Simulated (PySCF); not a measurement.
CH₇Si₂, doublet, at a GFN2-xTB geometry.

Here is a job for PySCF.
```python
from pyscf import gto, scf, mp

mol = gto.M(
    atom='''
Si    1.599887    0.347367    0.048489
C     0.098829   -0.730517   -0.378432
Si   -1.553069    0.009259    0.194946
H     2.874026   -0.305758   -0.245740
H     1.522582    1.684123   -0.530948
H     0.069946   -0.886209   -1.459556
H     0.225702   -1.717863    0.066588
H    -2.669198   -0.855250   -0.203237
H    -1.737174    1.327114   -0.417504
H    -1.534314    0.144190    1.652897
''',
    basis='aug-pcseg-1',
    charge=0,
    spin=1,
    verbose=4,
)

mf = scf.UHF(mol)
mf.kernel()

pt = mp.MP2(mf, frozen=11)
pt.kernel()
print('E(MP2) = %.10f' % pt.e_tot)
```

Q: Estimate the nuclear repulsion energy that MP2/aug-pcseg-1 run with PySCF returns for this input.

A: 141.4662 Eh

Q: What SCF-reference Mulliken (on the basis functions themselves) charges in atom order does MP2/aug-pcseg-1 give?

A: Si1 0.76, C2 -1.67, Si3 1.42, H4 -0.16, H5 -0.16, H6 0.26, H7 0.25, H8 -0.24, H9 -0.23, H10 -0.24

Q: What SCF-reference <S^2> does MP2/aug-pcseg-1 give?

A: 0.754

These values belong to the state on which the SCF converged, which isn't shown to be the lowest.
